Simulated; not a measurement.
# Reading a saddle point

A first-order saddle point of C$_{2}$H$_{7}$ClSi, closed shell, PBE0-D4/def2-TZVP, with one imaginary mode of 576i cm⁻¹:

```tsv
atom	x (Å)	y (Å)	z (Å)
Si1	-0.3211	0.5467	0.3012
Cl2	0.2079	0.0032	-2.5571
C3	1.3682	0.8504	0.1943
H4	0.9224	0.4266	-1.3503
H5	-1.2848	1.6399	0.0555
C6	-1.0679	-1.1029	0.6492
H7	1.7520	1.8591	0.0906
H8	2.0999	0.0935	0.4558
H9	-1.5962	-1.0857	1.6070
H10	-0.2946	-1.8714	0.6869
H11	-1.7855	-1.3591	-0.1331
```

Computed with an electronic-structure code (basis: def2-TZVPP and def2-QZVPP); correlated methods freeze the cores. Extrapolation: Hartree–Fock as exp(−7.88 √X), correlation as X^−2.97.

(1) Which contacts change along the imaginary mode, and what lies on either side? (Judge from chemistry; the calculation decides.)

(2) Which side is lower, and how far does the saddle lie above each? (Judge from chemistry; the value comes from the calculation.)

T1 diagnostic: at most 0.013.

## Answers

(1) The calculation gives: The step is C₂H₇ClSi (C[SiH](C)Cl) → C₂H₆Si (C=[SiH]C) + HCl, with the molecules in contact on both sides. Shortening one way: Cl2–H4; lengthening the same way: Si1–Cl2, C3–H4.
```tsv
pair	one side (Å)	saddle (Å)	other side (Å)
Cl2–H4	3.38	1.46	1.32
Si1–Cl2	2.07	2.96	3.83
C3–H4	1.09	1.66	2.08
```

(2) By the calculation: The side with Si1–Cl2, C3–H4 short is lower by 74.68 kcal/mol; the saddle lies 81.34 kcal/mol above it and 6.66 kcal/mol above the other (CCSD(T) at an estimated basis limit (MP2 extrapolated from triple and quadruple zeta, plus CCSD(T) − MP2 in triple zeta); electronic energies).

For scale, one of the runs: CCSD(T)/def2-TZVPP, 244 basis functions (an equivalent command: `dft run in.yaml --threads 4`). Time: 99 s of wall clock on 4 CPU threads; the host was shared. Peak host memory: 4.6 GiB.
